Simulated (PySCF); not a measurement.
## Finite-field polarisability of Cr(2+) (chromium, charge +2)

[Ar] 3d4, high-spin 5D determinant. All numbers are calculated (PySCF 2.14, the non-relativistic Hamiltonian (point nucleus), in aug-cc-pVDZ (7s6p4d2f, 59 functions)). Frozen: [Ar]. Energy changes in a uniform field (μhartree):

```json
{"axis": "x", "F (au)": "0.0078", "HF": "-98.547", "MP2": "-103.271", "CCSD": "-104.662", "CCSD(T)": "-104.888"}
{"axis": "x", "F (au)": "0.0156", "HF": "-389.763", "MP2": "-407.231", "CCSD": "-412.693", "CCSD(T)": "-413.508"}
{"axis": "z", "F (au)": "0.0072", "HF": "-100.629", "MP2": "-106.842", "CCSD": "-108.529", "CCSD(T)": "-108.861"}
{"axis": "z", "F (au)": "0.0144", "HF": "-402.823", "MP2": "-427.748", "CCSD": "-434.525", "CCSD(T)": "-435.859"}
```

By symmetry the remaining axis equals x.

Question: Derive α along x at CCSD(T) from the two fields.

Answer: With ΔE = −αF²/2 − γF⁴/24, α = −(16 ΔE(F) − ΔE(2F))/(6F²) = 3.465 bohr³.

Question: And the mean polarisability at each level?

Answer: The components xx, yy, zz at CCSD(T) are 3.465, 3.465, 4.199, the third axis being equal by symmetry to one of the two computed. Means: HF 3.462, MP2 3.647, CCSD 3.700, CCSD(T) 3.709 bohr³.

A double-zeta set is small for polarisabilities.
